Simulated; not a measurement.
Si₆C. The state is a singlet with charge 0. Geometry PBE0-D4/def2-SVP, basis def2-TZVP.

```tsv
atom	x (Å)	y (Å)	z (Å)
Si1	2.377	-1.853	0.590
Si2	-1.476	-0.696	-0.289
Si3	-2.816	1.036	-0.651
Si4	-0.601	1.588	-0.197
Si5	0.173	-2.074	0.125
Si6	1.251	0.116	0.264
C7	1.092	1.883	0.157
```

```
run  HOMO (eV)  LUMO (eV)
  A      -5.56      -4.06
  B      -5.72      -3.98
  C      -6.33      -3.52
  D      -5.73      -4.06
  E      -5.67      -4.21
```

Another isomer (singlet) lies 2.75 eV lower at PBE0-D4/def2-TZVP; other spin states weren't run for this one.

Task: The runs used B97M-V, LDA (SPW92), PBE, PBE0, r2SCAN. Estimate which is which.

Result: A PBE (0 % exact exchange); B B97M-V (0 % exact exchange); C PBE0 (25 % exact exchange); D r2SCAN (0 % exact exchange); E LDA (SPW92) (0 % exact exchange). Exact exchange lowers occupied and raises empty levels; among semilocal functionals meta-GGAs tend to open the gap a little, and such runs are hard to tell apart. The gap grows from 1.46 eV (LDA (SPW92)) to 2.81 eV (PBE0). The restricted singlet is unstable towards broken spin symmetry in Hartree–Fock (as tested in another run); at PBE-D4/def2-TZVP, B97M-V/def2-TZVP, PBE0-D4/def2-TZVP, r2SCAN-D4/def2-TZVP and others this wasn't settled.

Time and hardware: 5 timed runs behind this (inputs of 7 atoms) took 1.8 to 9.5 s of wall time each (median 4.9 s), on 4 threads of Intel Xeon Platinum 8375C. Among them: r2SCAN-D4/def2-TZVP single point, 4.5 s; B97M-V/def2-TZVP single point, 9.5 s. Each time covers all that its run computed. The hosts were shared, and the program was a development build.
